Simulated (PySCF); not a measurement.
Input of a response calculation (the driver script's job line, then coordinates in Å):

```
{"job": {"kind": "uv", "xc": "wB97X-D", "basis": "def2-SVPD", "ip": true, "dynamic": false}, "charge": 0, "multiplicity": 1}
Si     3.288536     0.176224     0.010611
O      1.663813     0.371709    -0.225648
Si     0.337793    -0.131790    -1.103321
C     -1.137356     0.999227    -0.785129
C     -2.268731     0.025968    -0.412578
C     -1.672210    -1.150619     0.369297
C     -0.465531    -1.695340    -0.412749
H      3.817056     1.372766     0.725579
H      3.552154    -1.042401     0.835551
H      3.995603     0.029296    -1.299451
H      0.760532    -0.253689    -2.534121
H     -1.401510     1.671411    -1.614897
H     -0.875771     1.638410     0.076439
H     -3.070265     0.522660     0.158147
H     -2.739310    -0.361729    -1.333864
H     -2.428644    -1.928421     0.563846
H     -1.335519    -0.789416     1.357408
H      0.203346    -2.319442     0.199259
H     -0.807674    -2.321416    -1.255926
```

Method: TDDFT wB97X-D/def2-SVPD, vertical, gas phase, core orbitals frozen in the response in PySCF 2.14.0, density-fitted response routines. Job line and output are in the format of a driver script around the code.

**Question.** Give the output without the SCF cycles.

**Answer.** 
```
converged SCF energy = -813.5257679808

Static polarisability (au): isotropic 99.368, principal 89.921 94.811 113.372

Singlet excitations
state   eV       nm        f      main configurations
  1   7.2051    172.1   0.00016   H->L 0.73
  2   7.5154    165.0   0.00047   H-1->L 0.67, H-2->L 0.09
  3   7.7981    159.0   0.00748   H->L+1 0.49, H->L+2 0.24
  4   8.0776    153.5   0.01013   H-3->L 0.30, H->L+3 0.15, H->L+1 0.11
  5   8.1200    152.7   0.01953   H->L+3 0.20, H-2->L 0.17, H->L+2 0.12
  6   8.2090    151.0   0.02653   H-1->L+1 0.18, H->L+3 0.14, H-3->L 0.12
  7   8.3559    148.4   0.03150   H-1->L+3 0.27, H-1->L+2 0.14, H->L+5 0.12
  8   8.4755    146.3   0.07066   H->L+3 0.26, H-1->L+1 0.23, H-3->L 0.09
  9   8.5271    145.4   0.07743   H-1->L+3 0.22, H-1->L+1 0.15, H->L+4 0.12
 10   8.7203    142.2   0.10014   H->L+4 0.21, H-3->L+1 0.13, H-3->L+2 0.10

Triplet excitations (Tamm-Dancoff, eV): 6.9625 7.2346 7.5660 7.7669
Vertical ionisation energy (delta-SCF) = 9.7092 eV
```

Isolated species at its PBE0-D3(BJ)/def2-SVP geometry (one conformer only).

H and L stand for HOMO and LUMO.

The vertical ionisation energy (ΔSCF) is 9.71 eV, 0.99 eV above S10.

Note: wB97X-D ran without an empirical dispersion term, which enters the total energy and its gradient alone.

Without π bonds the low states are Rydberg-like; a valence basis with one diffuse set may place them up to an eV too high.

Cost: the TDDFT wB97X-D/def2-SVPD run behind this (19 atoms in its input) took 5 min of wall time on one thread of Arm Neoverse N1, with a peak memory of 1.3 GiB. The host was shared, so the time is rough.
